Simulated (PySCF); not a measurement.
# Calculated NMR parameters of N#CC1=CC[SiH2]OC1

* Formula: C5H7NOSi
* SMILES: N#CC1=CC[SiH2]OC1
* InChI: InChI=1S/C5H7NOSi/c6-3-5-1-2-8-7-4-5/h1H,2,4,8H2
* Point group of the computed structure: C1
* Degrees of unsaturation: 4
* Carbon signals: 5
* Proton signals: 4

Mapped SMILES: `[N:1]#[C:2][C:3]1=[CH:4][CH2:5][SiH2:6][O:7][CH2:8]1`. Each H is labelled by its parent atom.

[PySCF 2.14.0 with density-fitted response routines: shielding tensors at PBE0/pcSseg-1 (GIAO); structure optimised with GFN2-xTB; a single conformation; averaged over atoms made equivalent by symmetry, fast rotation or ring inversion; no relativistic terms; isolated molecule]

References, each an isolated molecule treated in the same way: TMS for 1H (σ = 31.72 ppm) and 13C (σ = 186.93 ppm) and 29Si (σ = 349.16 ppm); 15N (σ = 267.73 ppm) against NH3; 17O (σ = 336.08 ppm) vs H2O.

| carbon | δC, type | δH (multiplicity) | HMBC from (2–3 bonds) | span of the C tensor (ppm) |
| --- | --- | --- | --- | --- |
| C2 | 123.0, C | – | H(C4), H(C8) | 352 |
| C3 | 121.8, C | – | H(C4), H(C8), H(C5) | 196 |
| C4 | 155.5, CH | 7.37 (t) | H(Si6), H(C8), H(C5) | 253 |
| C5 | 16.2, CH2 | 1.84 (m) | H(C4), H(Si6) | 35 |
| C8 | 66.7, CH2 | 4.74 (s) | H(C4), H(Si6) | 56 |

Other nuclei:
| atoms | nucleus | environment | δ (ppm) | σ (ppm) |
| --- | --- | --- | --- | --- |
| H(Si6) | 1H | hydrogen on a silicon bonded to C, O, in a 6-membered ring | 4.89 | 26.82 |
| Si6 | 29Si | silicon bonded to C, O, 2 H, in a 6-membered ring | -32.7 | 381.9 |
| N1 | 15N | nitrile nitrogen | 316.7 | -49.0 |
| O7 | 17O | oxygen bonded to C, Si, in a 6-membered ring | 4.8 | 331.3 |

- Carbon types of the structure: 2 × C, 1 × CH, 2 × CH2, leaving 2 H on heteroatoms.
- δC 155.5: alkene CH; as expected for a trigonal carbon in a double bond.
- δC 123.0: nitrile carbon; C≡N carbons fall here, among the sp2 signals but without a proton.
- δC 121.8: fully substituted alkene carbon; as expected for a trigonal carbon in a double bond.
- δC 66.7: allylic sp3 CH2 bonded to O; the inductive effect lowers its shielding.
- δH 4.74: hydrogen on an allylic sp3 CH2 bonded to O; its carbon carries O, which withdraws density.

Shifts are as computed. Against solution values, carbons near 30 ppm lie about +3 ppm off and those near 130 ppm about +5 ppm. Of 1211 compounds with measured shifts, 218 miss one by over three times the rms of a fit or turn the order of signals round; such compounds aren't used in these exercises. Experimental scales use liquid or dissolved standards, which lie at an offset from isolated NH3 (liquid NH3: subtract about 20 ppm) and H2O (liquid H2O: subtract about 36 ppm). Unscaled 15N shifts of sp2 nitrogen come out 20 to 40 ppm too high even then. Multiplicities follow the n + 1 count of equivalent neighbours, as no J values were calculated; m marks all less simple cases, F and P coupling included.

The PBE0/pcSseg-1 NMR shielding run behind this (15 atoms in its input) took 95 s on one thread of Intel Xeon at 2.5 GHz, with a peak memory of 0.8 GiB. The host was shared, so the time is rough.
